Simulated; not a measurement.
One start relaxed at several levels (unnamed code in def2-TZVP with def2 ECPs; correlated levels with the program's default frozen cores; r2SCANh unrestricted, CAM-B3LYP unrestricted, MP2 restricted, CCSD(T) restricted): RbI, multiplicity 1.

```xyz
2

Rb    -1.0796    -0.7874    -0.9290
I      1.0796     0.7874     0.9290
```
Charge 0, spin multiplicity 1.

MP2 started from a stationary point reached with r2SCANh/def2-TZVP with def2 ECPs; CCSD(T) started from a stationary point reached with r2SCANh/def2-TZVP with def2 ECPs. Bonds are judged by distance (1.2 times the sum of covalent radii, 1.32 for bridging hydrogen, 1.5 where pieces are held stiffly; atoms across a flat four-ring of two O, N, S or halogen bridges, and doubly bridged s-block atoms, are not joined).

| level | first stationary point | lowering from it (kcal/mol) | final structure | point group | I–Rb bonds (Å) | lowest mode (cm⁻¹) | rough cost (core-s, shared machine) |
|---|---|---|---|---|---|---|---|
| r2SCANh | minimum | 0.0 | same bonds | C∞v | 3.247 | 133 | 70 |
| CAM-B3LYP | minimum | 0.0 | same bonds | C∞v | 3.244 | 133 | 50 |
| MP2 | minimum | 0.0 | same bonds | C∞v | 3.247 | 134 | 40 (from a pre-relaxed start) |
| CCSD(T) | minimum | 0.0 | same bonds | C∞v | 3.259 | 133 | 800 (from a pre-relaxed start) |

No other multiplicity that converged ends lower. Spin–orbit coupling is left out, which matters for heavy atoms.
r2SCANh, CAM-B3LYP: At the end point <S²> = 0.00.
CCSD(T): Frozen orbitals beyond the core potentials: 4.
